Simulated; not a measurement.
All-electron atom: Pu60+ in [Ar] 3d10 4s2 4p3 4f1 (not the ground configuration).

Calculated with a radial shooting solver on a logarithmic mesh with Libxc functionals: scalar-relativistic Kohn-Sham, BLYP, spin-polarised, spherical densities, point nucleus; open shells are filled with parallel spins first (spin-orbit coupling, left out, can overturn this in heavy ions).

Energy parts (eV):
total: -722961.25
kinetic: 874015.11
electron-nucleus: -1708902.05
Hartree: 121445.27
exchange-correlation: -9519.57

Orbitals (lengths in bohr, moments of r in powers of bohr; <r^-3> diverges for s and p1/2):
\begin{tabular}{lrrr}
orbital & occ. & eigenvalue (eV) & <r^-3> \\ \hline
1s up & 1 & -126017.2 & - \\
1s down & 1 & -126012.5 & - \\
2s up & 1 & -26628.63 & - \\
2s down & 1 & -26625.99 & - \\
2p up & 3 & -22562.54 & 52340 \\
2p down & 3 & -22558.66 & 52330 \\
3s up & 1 & -9250.671 & - \\
3s down & 1 & -9244.121 & - \\
3p up & 3 & -8116.224 & 13330 \\
3p down & 3 & -8108.991 & 13340 \\
3d up & 5 & -7208.184 & 1460 \\
3d down & 5 & -7201.942 & 1462 \\
4s up & 1 & -4481.764 & - \\
4s down & 1 & -4457.964 & - \\
4p up & 3 & -4058.719 & 4686 \\
4p down & 0 & -4035.091 & 4683 \\
4f up & 1 & -3395.295 & 130.1 \\
4f down & 0 & -3375.987 & 131.2 \\
\end{tabular}

The highest occupied level is 4f up at -3395.3 eV. The configuration is held as typed, so some empty levels lie below it. Spin moment in Bohr magnetons: 4.

Timing: the calculation behind this needed 0.25 s (wall time) on one thread (processor not recorded).
